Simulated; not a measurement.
Geometry optimisation, RHF/STO-3G.

input.yaml

```yaml
crystal:
  periodic: [false, false, false]
  atoms:
    - { symbol: C, position_ang: [-0.5295, -1.6347, 0.724] }
    - { symbol: Si, position_ang: [-0.4017, -0.0903, -0.355] }
    - { symbol: Si, position_ang: [1.8101, 0.1664, -0.8996] }
    - { symbol: Cl, position_ang: [-1.4067, -0.3589, -2.0847] }
    - { symbol: C, position_ang: [-0.9102, 1.4685, 0.4574] }
    - { symbol: Cl, position_ang: [-2.5743, 1.3429, 1.091] }
    - { symbol: H, position_ang: [-1.6001, -1.7724, 0.9682] }
    - { symbol: H, position_ang: [-0.1606, -2.4683, 0.2026] }
    - { symbol: H, position_ang: [-0.0243, -1.4612, 1.6944] }
    - { symbol: H, position_ang: [2.6185, 0.3719, 0.3911] }
    - { symbol: H, position_ang: [2.3551, -1.0429, -1.5558] }
    - { symbol: H, position_ang: [2.0528, 1.3677, -1.7328] }
    - { symbol: H, position_ang: [-0.3242, 1.7389, 1.3165] }
    - { symbol: H, position_ang: [-0.9179, 2.3432, -0.1884] }
basis:
  gaussian: { orbitals: STO-3G }
hamiltonian:
  xc: hf
relax:
  f_tol: 0.02
  max_steps: 40
output:
  orbitals: {}
```

Run as:

```bash
$ dft run input.yaml --threads 1 --pin off --max-ram 2048MiB --backend cpu --events-out ev --progress --plain --runs-dir out
```

Problem. Where does it end, and by what steps?

Solution. It converged. Limits of this set-up: minimal basis. After 5 steps the energy has fallen by 0.693 eV; Si2 moved furthest, 0.14 Å.

```tsv
step	energy less start (eV)	largest force component (eV/Å)	accepted
0	0.0000	3.837	yes
1	-0.5489	2.299	yes
2	-0.6847	0.345	yes
3	-0.6918	0.105	yes
4	-0.6932	0.029	yes
5	-0.6934	0.018	yes
```

```xyz
14
Properties=species:S:1:pos:R:3
C -0.584 -1.579 0.740
Si -0.265 -0.101 -0.345
Si 1.908 0.183 -0.900
Cl -1.396 -0.352 -2.097
C -0.936 1.452 0.486
Cl -2.627 1.259 1.125
H -1.639 -1.678 0.960
H -0.253 -2.493 0.263
H -0.054 -1.482 1.679
H 2.662 0.380 0.291
H 2.392 -0.972 -1.573
H 2.057 1.324 -1.736
H -0.318 1.735 1.336
H -0.959 2.296 -0.200
```

Run time: 14 s on 1 thread of Arm Neoverse V1 (shared host), peak memory 0.13 GiB.
